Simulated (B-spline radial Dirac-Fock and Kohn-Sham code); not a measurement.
## Es²⁺: input and output of one calculation

ΔSCF core binding energies without Breit or QED terms, calculated with a radial finite-basis atomic code. Keys: rel is the Hamiltonian (dirac, or spin-free x2c and nr, where L3 and M5 stand for the whole 2p and 3d shells), method is hf or an exchange,correlation pair (spin-unpolarised, also for the hole states), nuc the nuclear model, radius_factor scales its radius, rmax is the box in bohr, h the logarithmic mesh step, order the B-spline order, points the quadrature points per cell, c_factor scales the speed of light, and damp, ndamp, maxit and tol steer the iteration. The run stops when the commutator error falls below 10·tol·max(1, Z/10), or the numerical noise floor, and the energy has settled to about 1e-8 Ha; the virial ratio is −V/T.

Input (task.json):

```json
{"items": [{"Z": 99, "q": 2, "cfg": [[1, 0, 2], [2, 0, 2], [2, 1, 6], [3, 0, 2], [3, 1, 6], [3, 2, 10], [4, 0, 2], [4, 1, 6], [4, 2, 10], [4, 3, 14], [5, 0, 2], [5, 1, 6], [5, 2, 10], [5, 3, 11], [6, 0, 2], [6, 1, 6]], "A": 252, "rrms": 5.8505, "do": "settings", "holes": ["K", "L3", "M5"],
  "settings": [{"rel": "dirac", "method": "hf", "nuc": "fermi", "radius_factor": 1.0, "rmax": 45.0, "h": 0.3, "order": 8, "points": 10, "c_factor": 0.5828, "maxit": 95, "damp": 0.5, "ndamp": 3, "tol": 1e-08}]}]}
```

Command: `python xray2_run.py task.json out`

Ground-state iterations:

```
iter   energy (Ha)        error
   1   -53630.19541459  6.89e+01
   2   -53722.19233371  2.45e+00
   3   -53768.67912017  1.05e+00
   4   -53771.41594168  5.04e-01
   5   -53771.55065413  7.29e-02
   6   -53771.57611898  2.32e-02
   7   -53771.58048728  1.66e-02
   8   -53771.58733323  7.08e-04
   9   -53771.58734238  2.14e-04
  10   -53771.58734315  3.59e-05
  11   -53771.58734318  1.45e-06
  12   -53771.58734318  2.60e-07
```

The ground state converged in 12 iterations, with total energy -53771.58734 Ha, virial ratio 1.17888 and highest orbital energy -17.92 eV. ΔSCF binding energies: K (1s) 96409.4 eV, L3 (2p3/2) 20815.9 eV, M5 (3d5/2) 4067.4 eV.

Question: One setting is unsound. Which, and why?

Answer: c_factor makes c so small that Zα exceeds 1, so any numbers that come out have no meaning. With the default settings (Dirac Hartree-Fock): The ground state converged in 11 iterations, with total energy -33952.15430 Ha, virial ratio 1.78306 and highest orbital energy -25.02 eV. ΔSCF binding energies: K (1s) 139368.5 eV, L3 (2p3/2) 20477.3 eV, M5 (3d5/2) 4398.1 eV.
